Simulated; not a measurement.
Ideal-gas functions of CH$_{4}$BrGaO (`O[CH2][GaH][Br]`) at 800 K and 1 bar, from a frequency run at PBE0-D4/def2-TZVP.

Molar mass 181.67 g/mol, point group Cs (symmetry number 1), electronic degeneracy 1, moments of inertia 48.619, 458.631, 504.116 u Å². Harmonic wavenumbers (cm⁻¹, unscaled): 51, 83, 237, 274, 307, 405, 548, 619, 723, 1074, 1174, 1222, 1345, 1477, 2017, 2994, 3033, 3844.

Use S(trans) = R[1.5 ln M + 2.5 ln T − 1.1517]; rotational temperatures θ = 24.2544 K / I; S(rot) = R[ln(√π/σ · √(T³/θAθBθC)) + 1.5]; for each mode x = 1.438777 ν̃/T, S = R[x/(eˣ − 1) − ln(1 − e⁻ˣ)] and H = RT x/(eˣ − 1); 1 cm⁻¹ = 0.0119627 kJ/mol; R = 8.31446 J/(mol·K).

By hand: the entropy, in J/(mol·K).

Translation 194.3. Rotation: θ = 0.4989, 0.0529, 0.0481 K, giving 128.3. Vibration, mode by mode: 28.18, 24.14, 15.47, 14.28, 13.36, 11.13, 8.76, 7.84, 6.69, 4.02, 3.49, 3.26, 2.74, 2.27, 1.05, 0.24, 0.23, 0.07, in all 147.2. Electronic 0.0. Sum 469.8 J/(mol·K).

By hand: H − E and G − E in kJ/mol, counted from the electronic energy.

Zero-point energy ½ × 21427 × 0.0119627 = 128.2; thermal vibration 53.1; translation, rotation and pV give 4 RT = 26.6. H − E = 207.9 kJ/mol, and G − E = 207.9 − 800 × 469.8/1000 = -167.9 kJ/mol.

Vibration gives 31 % of the entropy, 52.3 J/(mol·K) of it from the modes under 150 cm⁻¹: soft modes count most, and the harmonic formula is weakest for them. The sum counts one conformer and one mirror image; others add a mixing term.

Wall-clock times of runs on this molecule (8 atoms): PBE0-D4/def2-TZVP relaxation, 85 s; PBE0-D4/def2-TZVP vibrational analysis, 2.1 min. They ran on 4 threads of Arm Neoverse V1. The hosts were shared, and the program was a development build.
